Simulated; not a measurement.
Reactions of AlFH$_{2}$, SMILES `[F][AlH2]`.

Calculated with an electronic-structure code (gas phase, PBE0-D4/def2-TZVP geometries, no zero-point term in ΔE). CBS: MP2 limit from def2 TZ/QZ plus the TZ coupled-cluster correction, frozen cores. Small cases extrapolate CCSD(T) itself. DFT in def2-TZVPP. B3LYP here is the variant with VWN-RPA as its local correlation; programs differ in this. No spin–orbit coupling; open shells (•) take unrestricted orbitals. Spin–orbit coupling would lower the free atoms: a little for Cl. def2 core potentials past Kr. Bonds to Sn, Te are less sure, by a few kJ/mol each and by 10 to 20 or more in all where they break to atoms, as the def2 sets lack core-valence functions. Each species was taken in one conformer, which may not be the lowest. Close contacts that the SMILES don't draw, and that count in the energies: H···Al 2.01 Å in `B[CH](B)[AlH2]`.

```csv
reaction,B2PLYP (kJ/mol),B3LYP-D4 (kJ/mol),ωB97X-V (kJ/mol),MP2/CBS(def2) (kJ/mol),CCSD(T)/CBS(def2) (kJ/mol)
`[F][AlH2]` + `N[SiH2]F` → `F[SiH2][NH][AlH2]` + H–F,90,87,88,82,82
`[F][AlH2]` + `[BH2][SnH2][OH]` → `[OH][SnH2][AlH2]` + `BF`,-7,-11,-6,1,-3
`[F][AlH2]` + `CCCBO` → `CCC[BH][AlH2]` + `OF`,797,774,772,833,795
`[F][AlH2]` + `CB[Te]C` → `CB[Te][AlH2]` + fluoromethane,143,139,135,154,147
`[F][AlH2]` + CH₃NH₂ → `C[NH][AlH2]` + H–F,95,91,93,89,89
`[F][AlH2]` + `CO[CH2][AlH][OH]` → `CO[CH2][AlH][F]` + `[OH][AlH2]`,-2,-1,-1,0,0
`[F][AlH2]` + `[NH2][AlH2]` → `[AlH2][NH][AlH2]` + H–F,97,94,94,89,89
`[F][AlH2]` + Cl• → `[F][AlH]`• + HCl,-74,-76,-72,-91,-77
`[F][AlH2]` + `[CH3][Al]([Cl])[BH]O` → `O[BH][AlH][F]` + `[CH3][AlH][Cl]`,1,2,1,3,2
`[F][AlH2]` + `BC(B)C` → `B[CH](B)[AlH2]` + fluoromethane,162,156,155,166,158
```

Largest T1 diagnostic: 0.016, for `[F][AlH]`•.

Extrapolated directly: `[F][AlH2]` + Cl• → `[F][AlH]`• + HCl.

Wall-clock times of runs on species here (2 to 15 atoms): PBE0-D4/def2-TZVPP single point (27 runs), 0.15 to 3.9 s each; wB97X-V/def2-TZVPP single point (27 runs), 0.4 to 12 s each; PBE0-D4/def2-TZVP relaxation (27 runs), 0.65 s to 3.3 min each; PBE0-D4/def2-TZVP vibrational analysis (23 runs), 1.2 s to 3.3 min each. They ran on 2 to 4 threads of various AMD EPYC, Arm Neoverse and Intel Xeon processors (where recorded). Some hosts were shared with other jobs. The program was a development build.
